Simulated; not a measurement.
A further run on Co(NO)(CO)3 (CoC₃NO₄).

```yaml
crystal:
  periodic: [false, false, false]
  atoms:
    - {symbol: Co, position_ang: [0.001325, -0.001240, 0.164978]}
    - {symbol: N, position_ang: [0.002810, -0.004177, 1.809250]}
    - {symbol: O, position_ang: [0.001573, -0.003979, 2.962405]}
    - {symbol: C, position_ang: [1.622625, -0.004859, -0.597524]}
    - {symbol: O, position_ang: [2.671625, -0.007976, -1.061943]}
    - {symbol: C, position_ang: [-0.808140, 1.410204, -0.584396]}
    - {symbol: O, position_ang: [-1.332451, 2.324125, -1.038215]}
    - {symbol: C, position_ang: [-0.815562, -1.402526, -0.595791]}
    - {symbol: O, position_ang: [-1.343814, -2.309562, -1.058754]}
basis:
  gaussian: {orbitals: ANO-RCC-VTZP, point_charges: [{charge: 0.50, position_ang: [6.814, -0.815, -0.430]}]}
hamiltonian: {xc: {name: r2SCAN50}, dispersion: d3bj, pseudopotentials: {relativity: scalar}}
scf: {omitted_lower_state_checks: [starts]}
output: {forces: true}
```

```sh
$ dft run in.yaml --threads 4 --pin off --events-out ev --progress --plain --max-ram 8704MiB
```

It prints (some lines left out):

```
Warning: the engine holds no damping parameters fitted to this dispersion correction and functional, so the run takes those fitted to r2scan50 beside the three-body term, which d3bj leaves out (hamiltonian.dispersion, under Limitations)
Functional definition: r2SCAN50
1930 factors; integrals over basis functions are off by at most 1.0e-3 eV
mean field evaluation 1: about -50676.6645 eV, gradient 1.3e2 eV
mean field evaluation 2: about -50290.8982 eV, gradient 4.5e2 eV
mean field evaluation 4: about -50684.8633 eV, gradient 1.1e2 eV
mean field evaluation 8: about -50685.9770 eV, gradient 1.1e2 eV
mean field evaluation 16: about -50699.1527 eV, gradient 2.5e-5 eV
mean field -50699.15267727 eV, -1863.1594957697 hartree, gradient 2.5e-5 eV, S^2 0.000000; 0 other end points of the search recorded, 0 dependent functions left out
reference -50699.15269383 eV, -1863.1594963781 hartree; 42, 42 occupied and 257, 257 virtual orbitals, 1930 factors
Total energy: -50699.25105243 eV, -1863.1631109900 hartree
Relativity: scalar
Atom 0 at     0.001325    -0.001240     0.164978 Å, force     0.305346    -0.022194     1.568240 eV/Å
Atom 1 at     0.002810    -0.004177     1.809250 Å, force    -0.050435     0.010042     1.200237 eV/Å
Atom 2 at     0.001573    -0.003979     2.962405 Å, force     0.017857    -0.003333    -3.145236 eV/Å
Atom 3 at     1.622625    -0.004859    -0.597524 Å, force     2.509910     0.004911    -1.099410 eV/Å
Atom 4 at     2.671625    -0.007976    -1.061943 Å, force    -2.865255    -0.006194     1.293384 eV/Å
Atom 5 at    -0.808140     1.410204    -0.584396 Å, force    -1.685104     2.856943    -1.374808 eV/Å
Atom 6 at    -1.332451     2.324125    -1.038215 Å, force     1.736682    -3.005192     1.467710 eV/Å
Atom 7 at    -0.815562    -1.402526    -0.595791 Å, force    -1.686040    -2.801908    -1.392811 eV/Å
Atom 8 at    -1.343814    -2.309562    -1.058754 Å, force     1.739121     2.960620     1.490218 eV/Å
Dipole moment:    -0.149607     0.012898    -0.040925 e Å
Checks for a lower state left out: starts
```

It took 40 s on 4 threads of Intel Xeon 6975P-C on a shared host, peak host memory 1.6 GiB.

DK, ANO-RCC and x2c sets are all-electron and run with scalar relativity unless a key says otherwise.
